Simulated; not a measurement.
Nudged elastic band run: CH5As

input.yaml

```yaml
crystal:
  periodic: [false, false, false]
  atoms:
    - { symbol: C, position_ang: [-0.061796, -0.75426, -0.255766] }
    - { symbol: As, position_ang: [0.726553, 0.809475, 0.667244] }
    - { symbol: H, position_ang: [-0.248069, -1.532229, 0.484198] }
    - { symbol: H, position_ang: [0.663659, -1.129189, -0.977273] }
    - { symbol: H, position_ang: [-0.989884, -0.506671, -0.766606] }
    - { symbol: H, position_ang: [-0.577239, 1.273712, 1.302576] }
    - { symbol: H, position_ang: [0.547977, 1.771162, -0.499971] }
basis:
  gaussian: { orbitals: def2-TZVP }
hamiltonian:
  xc: r2scan
  dispersion: d4
neb:
  order_check: false
  images: 7
  f_tol: 0.5
  max_iterations: 60
  final_atoms:
    - { symbol: C, position_ang: [-0.61889043, -0.92727996, -0.54518306] }
    - { symbol: As, position_ang: [0.37929119, 0.42264997, 0.15298639] }
    - { symbol: H, position_ang: [-0.58194367, -1.80445745, 0.10211498] }
    - { symbol: H, position_ang: [1.81597509, 0.00569159, 0.29032986] }
    - { symbol: H, position_ang: [-1.63855881, -0.59040566, -0.73485989] }
    - { symbol: H, position_ang: [0.27394147, 1.23583732, 1.47972611] }
    - { symbol: H, position_ang: [0.43138616, 1.58996418, -0.79071238] }
  initial_path:
    images:
      - { positions_ang: [[-0.061796, -0.75426, -0.255766], [0.726553, 0.809475, 0.667244], [-0.248069, -1.532229, 0.484198], [0.663659, -1.129189, -0.977273], [-0.989884, -0.506671, -0.766606], [-0.577239, 1.273712, 1.302576], [0.547977, 1.771162, -0.499971]] }
      - { positions_ang: [[-0.12843302, -0.77041614, -0.28039207], [0.73838566, 0.76377391, 0.60519496], [-0.31869083, -1.5458396, 0.45667177], [0.86241014, -1.02866278, -0.87037102], [-1.08487401, -0.46680909, -0.72884204], [-0.52162878, 1.23851282, 1.32159561], [0.51403183, 1.74144088, -0.54945521]] }
      - { positions_ang: [[-0.19507004, -0.78657228, -0.30501815], [0.75021833, 0.71807282, 0.54314593], [-0.38931267, -1.55945021, 0.42914553], [1.06116129, -0.92813655, -0.76346905], [-1.17986401, -0.42694718, -0.69107807], [-0.46601856, 1.20331364, 1.34061523], [0.48008667, 1.71171975, -0.59893942]] }
      - { positions_ang: [[-0.26170707, -0.80272842, -0.32964422], [0.76205099, 0.67237173, 0.48109689], [-0.4599345, -1.57306081, 0.4016193], [1.25991243, -0.82761033, -0.65656707], [-1.27485402, -0.38708526, -0.65331411], [-0.41040834, 1.16811446, 1.35963484], [0.4461415, 1.68199863, -0.64842363]] }
      - { positions_ang: [[-0.32834409, -0.81888456, -0.35427029], [0.77388365, 0.62667064, 0.41904785], [-0.53055633, -1.58667141, 0.37409306], [1.45866358, -0.72708411, -0.5496651], [-1.36984403, -0.34722335, -0.61555014], [-0.35479811, 1.13291528, 1.37865446], [0.41219634, 1.65227751, -0.69790783]] }
      - { positions_ang: [[-0.40098067, -0.84598341, -0.40199849], [0.67523554, 0.57566547, 0.35253249], [-0.54340317, -1.64111792, 0.30609854], [1.54799146, -0.54389018, -0.33966636], [-1.43702273, -0.40801893, -0.64537758], [-0.19761322, 1.15864579, 1.40392237], [0.41699379, 1.63669917, -0.72110897]] }
      - { positions_ang: [[-0.47361726, -0.87308226, -0.44972668], [0.57658742, 0.52466031, 0.28601712], [-0.55625, -1.69556443, 0.23810402], [1.63731933, -0.36069626, -0.12966762], [-1.50420142, -0.46881451, -0.67520502], [-0.04042832, 1.1843763, 1.42919028], [0.42179125, 1.62112084, -0.74431011]] }
      - { positions_ang: [[-0.54625384, -0.90018111, -0.49745487], [0.4779393, 0.47365514, 0.21950175], [-0.56909684, -1.75001094, 0.1701095], [1.72664721, -0.17750233, 0.08033112], [-1.57138012, -0.52961009, -0.70503246], [0.11675658, 1.21010681, 1.4544582], [0.42658871, 1.60554251, -0.76751124]] }
      - { positions_ang: [[-0.61889043, -0.92727996, -0.54518306], [0.37929119, 0.42264997, 0.15298639], [-0.58194367, -1.80445745, 0.10211498], [1.81597509, 0.00569159, 0.29032986], [-1.63855881, -0.59040566, -0.73485989], [0.27394147, 1.23583732, 1.47972611], [0.43138616, 1.58996418, -0.79071238]] }
```

Run as:

```bash
$ dft run input.yaml --threads 2 --pin off --max-ram 3072MiB --backend cpu --events-out ev --progress --plain --runs-dir out
```

Output, in part (warnings, iteration lines, the closing report on the highest movable image, with atoms numbered from 0):

```
NEB end point (image 0): max|allowed force component| = 1.432e-2 eV/Å (the criterion of neb.relax_end_points is 1.000e-1)
NEB end point (image 8): max|allowed force component| = 7.551e-3 eV/Å (the criterion of neb.relax_end_points is 1.000e-1)
NEB iter   1: max|band force component| = 2.436e0 eV/Å  barrier→ = 4.8734 eV  barrier← = 2.0953 eV  Δτ_max = 0.2000 Å  (260 SCF iters)
NEB iter   2: max|band force component| = 1.851e0 eV/Å  barrier→ = 4.2860 eV  barrier← = 1.5080 eV  Δτ_max = 0.1998 Å  (227 SCF iters)
NEB iter   3: max|band force component| = 2.491e0 eV/Å  barrier→ = 4.1005 eV  barrier← = 1.3225 eV  Δτ_max = 0.0997 Å  (211 SCF iters)
NEB iter   4: max|band force component| = 9.776e-1 eV/Å  barrier→ = 4.0549 eV  barrier← = 1.2769 eV  Δτ_max = 0.1658 Å  (215 SCF iters)
NEB iter   5: max|band force component| = 6.116e-1 eV/Å  barrier→ = 3.9611 eV  barrier← = 1.1831 eV  Δτ_max = 0.0797 Å  (211 SCF iters)
NEB iter   6: max|band force component| = 5.020e-1 eV/Å  barrier→ = 3.9259 eV  barrier← = 1.1479 eV  Δτ_max = 0.0370 Å  (216 SCF iters)
NEB iter   7: max|band force component| = 5.497e-1 eV/Å  barrier→ = 3.9292 eV  barrier← = 1.1512 eV  CI = image 5  Δτ_max = 0.1073 Å  (219 SCF iters)
NEB iter   8: max|band force component| = 3.553e-1 eV/Å  barrier→ = 4.0468 eV  barrier← = 1.2688 eV  CI = image 5  Δτ_max = 0.0000 Å  (504 SCF iters)
Total energy: -61955.06335476 eV, -2276.8065836373 hartree
Atom 0 at    -0.553149    -0.784416    -0.353412 Å, force    -0.037628    -0.029585     0.204238 eV/Å
Atom 1 at     0.479367     0.555951     0.410878 Å, force    -0.144718    -0.449236    -0.456810 eV/Å
Atom 2 at    -0.293996    -1.753017     0.058804 Å, force     0.030363     0.056261    -0.007721 eV/Å
Atom 3 at     1.370082    -0.528975    -0.318537 Å, force     0.065219     0.131450     0.125645 eV/Å
Atom 4 at    -1.569111    -0.695340    -0.732357 Å, force     0.082066     0.138709     0.019968 eV/Å
Atom 5 at    -0.042560     1.536524     1.540733 Å, force    -0.009977     0.051437     0.053590 eV/Å
Atom 6 at     0.670568     1.601272    -0.651709 Å, force     0.014674     0.100964     0.061089 eV/Å
Dipole moment:     0.078980     0.145650     0.104161 e Å
```

The forces met the threshold. The threshold of 0.5 eV/Å is loose, so the images may lie well off the minimum-energy path. Neighbouring images differ by up to 1.6 eV, so the band resolves the path poorly. The order of the stationary point at the top wasn't checked. The orbitals stay closed-shell, which can raise the energy where a bond breaks towards radicals; this wasn't checked here.

Final band (atoms are numbered from 1 in the order of the input):

```
image  path coordinate (Å)  energy (kJ/mol)  C1–H4 (Å)  As2–H4 (Å)
    0                 0.00              0.0       1.09        2.54
    1                 0.37             10.9       1.09        2.38
    2                 0.75             59.4       1.11        2.13
    3                 1.12            191.0       1.26        1.86
    4                 1.49            349.8       1.59        1.68
    5                 1.86            390.5       1.94        1.58
    6                 2.30            338.5       2.24        1.50
    7                 2.74            280.4       2.53        1.49
    8                 3.18            268.0       2.74        1.50
```

Time of the run: 45 s on 2 threads of AMD EPYC 9R45 (Zen 5), with other jobs on the host, peak memory 0.2 GiB.
